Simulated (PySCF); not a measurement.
C8H7FN2.
Numbering: `[CH:1]#[C:2][c:3]1[c:4]([CH2:5][CH3:6])[cH:7][n:8][n:9][c:10]1[F:11]`

NICS is the negative of the GIAO shielding at a point without a nucleus: at the ring centre (0) and 1 Å above and below it (1); zz is the component along the ring normal. Level: GIAO PBE0/pcSseg-1 (PySCF, non-relativistic, gas phase) on the GFN2-xTB geometry, one conformer.

Ring bond lengths (Å), with Mayer bond orders in brackets: C3–C4 1.396 (1.35), C4–C7 1.399 (1.32), C7–N8 1.316 (1.53), N8–N9 1.301 (1.27), N9–C10 1.307 (1.54), C10–C3 1.409 (1.28).

**Question.** Give the NICS values of each ring in ppm.

**Answer.** 
| ring | type | NICS(0) | NICS(1), two faces | NICS(1)zz, two faces | rms pucker (Å) | centre to ring atoms, mean (Å) |
| --- | --- | --- | --- | --- | --- | --- |
| C3–C4–C7–N8–N9–C10 | 6-membered ring with 2 N; formal bonds all aromatic | -6.8 | -10.8 / -10.9 | -24.6 / -24.3 | 0.00 | 1.35 |

**Question.** What can be read from them?

**Answer.** 
- C3–C4–C7–N8–N9–C10: mean NICS(1)zz -24.5 ppm, shielded, aromatic by this magnetic criterion (flat ring, no four-coordinate atom).

**Question.** And the bond-length index? HOMA = 1 − mean of α(R − Ropt)² over the ring bonds, with Krygowski's 1993 parameters (CC: Ropt 1.388 Å, α 257.7 Å⁻²; CN: Ropt 1.334 Å, α 93.52 Å⁻²; NN: Ropt 1.309 Å, α 130.33 Å⁻²).

**Answer.** 
- C3–C4–C7–N8–N9–C10: HOMA 0.96; the largest term is that of C10–C3, α(R − Ropt)² = 0.11. The geometric and the magnetic index point the same way.

**Question.** What is the mean of the two in-plane components of NICS at the second NICS(1) probe listed for ring C3–C4–C7–N8–N9–C10, 1 Å off the ring?

**Answer.** The isotropic value is a third of the trace: (3 × -10.9 − (-24.3))/2 = -4.2 ppm.

**Question.** Give the inner angles of the rings and the Hirshfeld charges of the ring atoms.

**Answer.** 
- C3–C4–C7–N8–N9–C10: C3 115.4° (-0.003 e), C4 116.0° (+0.033 e), C7 124.1° (+0.005 e), N8 120.2° (-0.097 e), N9 119.8° (-0.125 e), C10 124.5° (+0.147 e); sum 720.0° against 720° for a flat convex ring.

On one thread of an Arm Neoverse V1, no GPU, on a shared host, this took 47 s wall and 1.0 GiB of memory at its peak. This is the whole shielding run at PBE0/pcSseg-1, SCF included.

Shape of the structure used: `[CH:1]#[C:2][c:3]1[c:4]([CH2:5][CH3:6])[cH:7][n:8][n:9][c:10]1[F:11]`: C3–C4–C5–C6 86°.
